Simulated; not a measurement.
Species: Er I. Configuration: [Xe] 4f12 6s2.

Calculated with a radial shooting solver on a logarithmic mesh with Libxc functionals: scalar-relativistic Kohn-Sham, r2SCAN, spin-polarised, spherical densities, finite nucleus; open shells are filled with parallel spins first (spin-orbit coupling, left out, can overturn this in heavy ions); meta-GGA in the generalised Kohn-Sham scheme; Fermi nuclear charge, rms radius 5.2516 fm.

Energy parts (eV):
| part | energy |
|---|---|
| total | -356099.12 |
| kinetic | 386019.43 |
| electron-nucleus | -873904.68 |
| Hartree | 139354.14 |
| exchange-correlation | -7568.01 |

Orbitals (lengths in bohr, moments of r in powers of bohr; <r^-3> diverges for s and p1/2):
orbital,occ.,eigenvalue (eV),<r^-3>,<r>
1s up,1,-57444.34,-,0.02037
1s down,1,-57444.34,-,0.02037
2s up,1,-9673.727,-,0.08644
2s down,1,-9673.724,-,0.08644
2p up,3,-8553.010,14320,0.07673
2p down,3,-8553.002,14320,0.07672
3s up,1,-2176.746,-,0.2251
3s down,1,-2175.624,-,0.2250
3p up,3,-1834.104,3095,0.2243
3p down,3,-1832.981,3098,0.2243
3d up,5,-1404.770,409.1,0.2039
3d down,5,-1403.909,409.5,0.2038
4s up,1,-435.0700,-,0.5084
4s down,1,-432.6922,-,0.5084
4p up,3,-321.8632,692.8,0.5390
4p down,3,-319.5021,692.1,0.5391
4d up,5,-169.5431,77.21,0.5839
4d down,5,-167.1895,77.07,0.5843
4f up,7,-4.0506,10.68,0.8165
4f down,5,-2.0040,10.40,0.8473
5s up,1,-53.9580,-,1.252
5s down,1,-52.9154,-,1.261
5p up,3,-27.7350,86.04,1.486
5p down,3,-27.0591,83.52,1.499
6s up,1,-3.9535,-,4.052
6s down,1,-3.8847,-,4.102

The highest occupied level is 4f down at -2.004 eV. Summed over all electrons, <r^2> = 75.77 bohr^2, which gives a Langevin (diamagnetic) susceptibility term of -60 x 10^-6 cm^3/mol.

Timing: the run behind this took 0.74 s (wall time) on one thread (processor not recorded).
